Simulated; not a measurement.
Problem. Coherent X-ray form factor from a spherical all-electron density. Method: scalar-relativistic Kohn-Sham, LDA (Slater exchange, VWN5 correlation), spin-polarised, spherical densities, finite nucleus; Fermi nuclear charge, rms radius of each element as measured or else 0.836 A^(1/3) + 0.57 fm; computed with a radial shooting solver on a logarithmic mesh with Libxc functionals.

sin(theta)/lambda (1/angstrom)  f0 (electrons)
0.05                                    62.867
0.1                                     62.473
0.15                                    61.825
0.2                                     60.938
0.25                                    59.831
0.3                                     58.528
0.4                                     55.437
0.5                                     51.887
0.6                                     48.098
0.8                                     40.531
1                                       33.766
1.25                                    27.021
1.5                                     22.147
2                                       16.498

The species is in the configuration that NIST lists as its ground one. Which atom or ion scatters so?

Solution. The radium ion Ra25+, [Kr] 4d10 4f14 5s2 5p1. Extrapolating in s^2 from the first two rows gives f0(0) = 63.0, near the electron count 63; among species with that count, the fall with angle is slower the higher Z, and the table is that of Z = 88; from so few rows the species is fixed only to a neighbour or two.

Time and hardware: the run behind this took 0.26 s on one thread (processor not recorded).
